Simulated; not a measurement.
Trial structure: C3H9OSi (intended: SMILES CO[Si](C)C), positions of Si3 and C5 exchanged.

```xyz
14

C      1.9913    -0.6268     0.2489
O      1.3064     0.0127    -0.7957
Si    -1.4183    -1.0847    -0.6673
C     -0.7286     1.7596     0.3941
C     -0.2705     0.4259    -0.8937
H      1.6404    -1.6561     0.3636
H      1.8495    -0.0960     1.1954
H      3.0527    -0.6336    -0.0033
H     -1.6922     2.2108     0.1807
H     -0.7847     1.3252     1.3930
H      0.0111     2.5564     0.4231
H     -1.4688    -1.3715     0.3840
H     -1.0591    -1.9454    -1.2263
H     -2.4291    -0.8765    -0.9966
```
Charge 0, spin multiplicity 2.

Calculation: PBE0/def2-TZVP, unrestricted as run.

After 26 energy evaluations the energy has fallen by 259.0 kcal/mol and it rearranges, SMILES CO[C](C)[SiH3]. Against the start: Newly counted as bonds: C4–C5 (1.91 → 1.49 Å). The end point (C1): minimum.

Final geometry:
```xyz
14

C      1.8287    -0.7747     0.2971
O      1.1770     0.4739     0.2560
Si    -1.1642    -1.0294    -0.3841
C     -0.7192     1.8469     0.0862
C     -0.1642     0.4689     0.0433
H      1.6535    -1.3445    -0.6229
H      1.4966    -1.3644     1.1575
H      2.8952    -0.5736     0.3895
H     -1.7984     1.8438    -0.0680
H     -0.5109     2.3233     1.0521
H     -0.2650     2.4817    -0.6856
H     -1.0235    -2.1317     0.6111
H     -0.8242    -1.6335    -1.7094
H     -2.5813    -0.5866    -0.4228
```

Another start of this set ends 49.4 kcal/mol lower at this level (the intended structure, SMILES CO[Si](C)C; C1). At the end point <S²> = 0.75. Bonds are judged by distance (1.2 times the sum of covalent radii, 1.32 for bridging hydrogen, 1.5 where pieces are held stiffly; atoms across a flat four-ring of two O, N, S or halogen bridges, and doubly bridged s-block atoms, are not joined).
